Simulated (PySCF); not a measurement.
Cartesian coordinates in Å; atom numbers follow the order of the lines, from 1:
```xyz
18

F    -3.087    1.337   -0.903
C    -2.667    0.240   -0.185
C    -1.170    0.185   -0.123
C    -0.438   -0.485   -1.106
C     0.955   -0.487   -1.080
C     1.653    0.185   -0.069
Ge    3.601    0.198   -0.043
C     0.916    0.856    0.916
C    -0.475    0.857    0.889
H    -3.068   -0.665   -0.672
H    -3.095    0.308    0.829
H    -0.967   -1.014   -1.905
H     1.502   -1.024   -1.860
H     4.134    1.609   -0.360
H     4.118   -0.790   -1.103
H     4.115   -0.214    1.349
H     1.431    1.387    1.723
H    -1.034    1.387    1.665
```

Geometry: PBE0-D3(BJ)/def2-SVP; GIAO shifts from PySCF 2.14, gas phase, non-relativistic, averaged over equivalent atoms.

At KT3/pcSseg-1 (222 basis functions, 85 s wall time on 1 thread of an Arm Neoverse N1, shared host):
```
      atoms  δ (ppm)
         F1   -213.6
         C3    130.3
      C5/C8    129.1
         C6    127.1
      C4/C9    124.5
         C2     84.8
        Ge7   -219.1
    H13/H17     7.45
    H12/H18     7.26
    H10/H11     5.12
H14/H15/H16     4.32
```

References, each an isolated molecule treated in the same way: 19F (σ = 149.45 ppm) against CFCl3; 13C (σ = 182.31 ppm), 1H (σ = 31.32 ppm) vs TMS; 73Ge (σ = 1320.18 ppm) vs GeMe4.

Problem. Predict the values at PBE0/pcSseg-1 on the same geometry.

Solution. 
```tsv
atoms	δ at PBE0/pcSseg-1	change
F1	-208.8	+4.8
C3	142.2	+11.9
C5/C8	141.5	+12.4
C6	139.2	+12.1
C4/C9	136.8	+12.3
C2	85.9	+1.1
Ge7	-217.0	+2.1
H13/H17	7.76	+0.31
H12/H18	7.60	+0.34
H10/H11	5.14	+0.02
H14/H15/H16	4.53	+0.21
```

References, each an isolated molecule treated in the same way: CFCl3 for 19F (σref 177.25); 13C (σref 184.41) and 1H (σref 31.27) vs TMS; GeMe4 for 73Ge (σref 1330.28).

The largest change is at C5/C8 (aromatic CH). Cost: 222 basis functions, 88 s wall time on 1 thread of an Arm Neoverse N1, shared host. The order of the carbon signals is the same at both levels.

Relativistic effects, spin–orbit coupling among them, are left out; they matter for Ge and for the light atoms bonded to it. Unscaled 19F shifts against computed CFCl3 carry errors that often reach 10 to 50 ppm.
